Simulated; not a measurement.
Values are calculated unless marked as measured or tabulated.
All-electron atom: Ge2+ in [Ar] 3d10 4s2. Level of theory: Dirac Kohn-Sham, LDA (Slater exchange, Perdew-Wang correlation), spin-unpolarised, spherical densities, finite nucleus; Fermi nuclear charge, rms radius 4.0742 fm (a radial shooting solver on a logarithmic mesh with Libxc functionals).

Spin-orbit splittings of the eigenvalues, e(l+1/2) - e(l-1/2), with zeta = 2 splitting/(2l+1) and mean radii in bohr:

shell,occ.,splitting (eV),zeta (eV),<r> j=l-1/2,<r> j=l+1/2
2p,6,31.81,21.21,0.1814,0.1850
3p,6,4.291,2.861,0.6403,0.6512
3d,10,0.5896,0.2359,0.7290,0.7342

Cost: the run behind this needed 0.08 s of wall time on one thread (processor not recorded).
